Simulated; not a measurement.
The numbers below are computed, except where a source is named.
Ionisation ladder of uranium, from U66+ to U87+. Each ion is in the ground configuration listed by NIST, and IE = E(next ion) - E(this ion). Code: a radial shooting solver on a logarithmic mesh with Libxc functionals. Model: scalar-relativistic Kohn-Sham, PBEsol, spin-polarised, spherical densities, finite nucleus; open shells are filled with parallel spins first (spin-orbit coupling, left out, can overturn this in heavy ions); Fermi nuclear charge, rms radius 5.8571 fm.

species,configuration,"IE, Delta-SCF (eV)",-e(HOMO) (eV),HOMO,<r> HOMO (bohr),"IE, NIST (eV)",kind,error (eV)
U66+,[Ar] 3d8,7812.5,7732.3,3d down,0.132,7730,theory,+82.5
U67+,[Ar] 3d7,7983.3,7902.7,3d down,0.131,7910,theory,+73.3
U68+,[Ar] 3d6,8154.5,8073.8,3d down,0.131,8090,theory,+64.5
U69+,[Ar] 3d5,8375.1,8291.6,3d up,0.130,8260,theory,+115.1
U70+,[Ar] 3d4,8552.5,8468.5,3d up,0.129,8650,theory,-97.5
U71+,[Ar] 3d3,8730.7,8646.3,3d up,0.128,8830,theory,-99.3
U72+,[Ar] 3d2,8909.5,8824.8,3d up,0.127,9030,theory,-120.5
U73+,[Ar] 3d1,9088.7,9003.9,3d up,0.127,9210,theory,-121.3
U74+,[Ar],9992.4,9920.0,3p,0.141,9720,theory,+272.4
U75+,[Ne] 3s2 3p5,10150.8,10078.9,3p down,0.141,9870,theory,+280.8
U76+,[Ne] 3s2 3p4,10306.4,10235.9,3p down,0.140,10040,theory,+266.4
U77+,[Ne] 3s2 3p3,10511.4,10436.5,3p up,0.140,10200,theory,+311.4
U78+,[Ne] 3s2 3p2,10672.8,10598.4,3p up,0.139,11410,theory,-737.2
U79+,[Ne] 3s2 3p1,10831.2,10758.3,3p up,0.139,11600,theory,-768.8
U80+,[Ne] 3s2,12026.4,11957.7,3s,0.137,11990,theory,+36.4
U81+,[Ne] 3s1,12204.9,12135.2,3s up,0.137,12160,theory,+44.9
U82+,[Ne],26292,26091,2p,0.0524,25260,theory,+1032.3
U83+,[He] 2s2 2p5,26722,26523,2p down,0.0522,25680,theory,+1042.0
U84+,[He] 2s2 2p4,27143,26948,2p down,0.0520,26150,theory,+993.2
U85+,[He] 2s2 2p3,27713,27504,2p up,0.0516,26590,theory,+1122.8
U86+,[He] 2s2 2p2,28153,27945,2p up,0.0514,31060,theory,-2906.9
U87+,[He] 2s2 2p1,28585,28382,2p up,0.0511,31640,theory,-3055.5

Reference values: NIST Atomic Spectra Database (exp. = measured, semi-emp. = semi-empirical, theory = theoretical value adopted there). The ionisation energy per charge of the ion left behind rises most, in proportion, at U82+ ([Ne]), from 148.84 to 316.77 eV. Open shells are spherical and high-spin; term and fine-structure splittings are not resolved. Spin-orbit splitting is averaged out at the scalar-relativistic level.

Cost: 23 timed runs behind this took 0.05 to 0.15 s of wall time each (median 0.12 s), on one thread (processor not recorded).
